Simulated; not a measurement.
The uranium ion U56+, configuration [Kr].

Method: scalar-relativistic Kohn-Sham, PBEsol, spin-polarised, spherical densities, finite nucleus; Fermi nuclear charge, rms radius 5.8571 fm; computed with a radial shooting solver on a logarithmic mesh with Libxc functionals.

Energy parts (hartree):
part                       energy
total                 -25503.8596
kinetic                30358.8011
electron-nucleus      -60103.3092
Hartree                 4578.5285
exchange-correlation    -337.8800

Orbitals (lengths in bohr, moments of r in powers of bohr; <r^-3> diverges for s and p1/2):
| orbital | occ. | eigenvalue (hartree) | <r^4> | <r^-3> | <1/r> |
|---|---|---|---|---|---|
| 1s | 2 | -4374.220 | 1.963e-07 | - | 122.5 |
| 2s | 2 | -911.6038 | 0.00002672 | - | 28.91 |
| 2p | 6 | -777.5674 | 0.00002422 | 47570 | 24.17 |
| 3s | 2 | -311.6111 | 0.0008881 | - | 10.82 |
| 3p | 6 | -274.0317 | 0.001032 | 11970 | 9.495 |
| 3d | 10 | -242.5216 | 0.0007687 | 1338 | 8.809 |
| 4s | 2 | -148.1848 | 0.01265 | - | 5.239 |
| 4p | 6 | -134.2481 | 0.01544 | 4120 | 4.735 |
| 4d | 0 | -121.7145 | 0.01556 | 456.3 | 4.418 |
| 5s | 0 | -86.21154 | 0.09869 | - | 3.057 |

The highest occupied level is 4p at -3653.1 eV. For comparison, the ionisation energy in NIST's Atomic Spectra Database is 3602 eV (theoretical). In exact Kohn-Sham theory the highest level is minus the ionisation energy; the functional's error, spin-orbit coupling or QED terms that a run lacks, the filling of open shells and the uncertainty of a tabulated value can all part the two. The density falls to 0.001 e/bohr^3 at r = 0.80 bohr. Summed over all electrons, <r^2> = 1.266 bohr^2, which gives a Langevin (diamagnetic) susceptibility term of -1 x 10^-6 cm^3/mol. The electron density at the nucleus is 6.762e+06 e/bohr^3 (large components only).

Beside tabulated values, note that scalar-relativistic runs lack spin-orbit coupling.

Timing: the calculation behind this needed 0.19 s of wall time on one thread (processor not recorded).
